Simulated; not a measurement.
Reaction: BHF2 (SMILES B(F)F) → BHF (SMILES F[BH], doublet) + F (doublet) (the B-F bond breaks)
Each species at its own B3LYP-D3(BJ)/def2-TZVP minimum.

Property: bond dissociation energy (enthalpy at 298 K, B3LYP-D3(BJ) rigid-rotor harmonic-oscillator terms), in kcal/mol. UHF or UKS for unpaired electrons; spin-orbit terms are left out. CBS(X,Y): correlation extrapolated as X^-3, Hartree-Fock from the larger set (Q,5: extrapolated as (X+1)exp(-9√X)). A bracket is a step between two methods taken in the basis named. The functionals are non-relativistic, so their misses hold any scalar relativity. Double hybrids freeze cores in their MP2 part. '+ core + X2C': CCSD(T) terms for core correlation (cc-pwCVTZ) and scalar relativity (cc-pVTZ-DK).

CCSD(T)/CBS(cc-pVQZ,cc-pV5Z) + [CCSDT(Q) - CCSD(T)]/cc-pVDZ + core + X2C gives 174.3 kcal/mol.

Task: What does PBE/def2-TZVPD give here, and how do the other levels compare?

Result: PBE gives 172.4 kcal/mol, 1.9 kcal/mol below it. Differences of the others: r2SCAN/def2-TZVPD -5.6; B3LYP/def2-TZVPD -5.5; PBE0/def2-TZVPD -6.2; B2PLYP/def2-TZVPD -3.6; CCSD(T)/CBS(cc-pVQZ,cc-pV5Z) + core + X2C -0.1 kcal/mol. Nearer than PBE: CCSD(T)/CBS(cc-pVQZ,cc-pV5Z) + core + X2C.
